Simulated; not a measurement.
Consider the redistribution: `[I][SnH]([I])[I]` + `C[SiH2]C` → `[I][SnH2][I]` + `C[SiH](C)I`.

Program: an electronic-structure code. Geometries: PBE0-D4/def2-TZVP. ΔE: electronic, gas phase. CCSD(T)/CBS is the MP2 limit (def2-TZVPP, def2-QZVPP) plus CCSD(T) − MP2 in def2-TZVPP, frozen cores. DFT in def2-TZVPP. Elements past krypton have def2 core potentials. For I, Sn outer-core shells are correlated without core-valence functions, which leaves a few kJ/mol of doubt a bond.

| level | ΔE (kJ/mol) |
| --- | --- |
| ωB97X-V | 9.7 |
| ωB97M-V | 9.0 |
| RPA@PBE/def2-TZVPP | 10.6 |
| HF/def2-TZVPP | 14.1 |

(1) What does CCSD(T)/CBS give? (An estimate is asked.)

Largest T1 diagnostic among the species: 0.010.

Results:

(1) The calculation gave: +17.5 kJ/mol. The listed levels differ from it by -7.8, -8.5, -6.9, -3.4 kJ/mol.

From BLYP to BHLYP (50 % exact exchange), in def2-TZVPP and without D4, ΔE moves by −5.7 kJ/mol. Leaving LDA and LC-ωPBE aside and taking each functional with its dispersion term where it has one, the values, not all of them listed here, spread over 14.3 kJ/mol, from B97M-V to BLYP-D4. LDA lies −7.0 kJ/mol from PBE without D4.

CCSD(T)/CBS has its own doubt, a few kJ/mol and more with outer-core shells, so smaller differences from it don't rank the levels.

Wall-clock times of runs on species here (5 to 11 atoms): BLYP-D4/def2-TZVPP single point (4 runs), 1.4 to 2.3 s each; CCSD(T)/def2-TZVPP single point (4 runs), 29 s to 7 min each. They ran on 2 to 4 threads of Arm Neoverse V2 (where recorded). Some hosts were shared with other jobs. The program was a development build.
